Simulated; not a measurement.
Species: the ytterbium ion Yb4+. Configuration: [Xe] 4f11 5f1 (not the ground configuration). Calculated with a radial shooting solver on a logarithmic mesh with Libxc functionals: Dirac Kohn-Sham, AM05, spin-unpolarised, spherical densities, point nucleus; open shells fill j = l - 1/2 first.

X-ray form factor f0, the Fourier transform of the density (f0(0) = 66):

sin(theta)/lambda (1/angstrom),f0 (electrons)
0.05,65.295
0.1,63.445
0.15,60.926
0.2,58.039
0.25,54.935
0.3,51.748
0.4,45.622
0.5,40.282
0.6,35.794
0.8,28.751
1,23.600
1.25,19.269
1.5,16.563
2,13.063

Cost: the run behind this needed 0.29 s of wall time on one thread (processor not recorded).
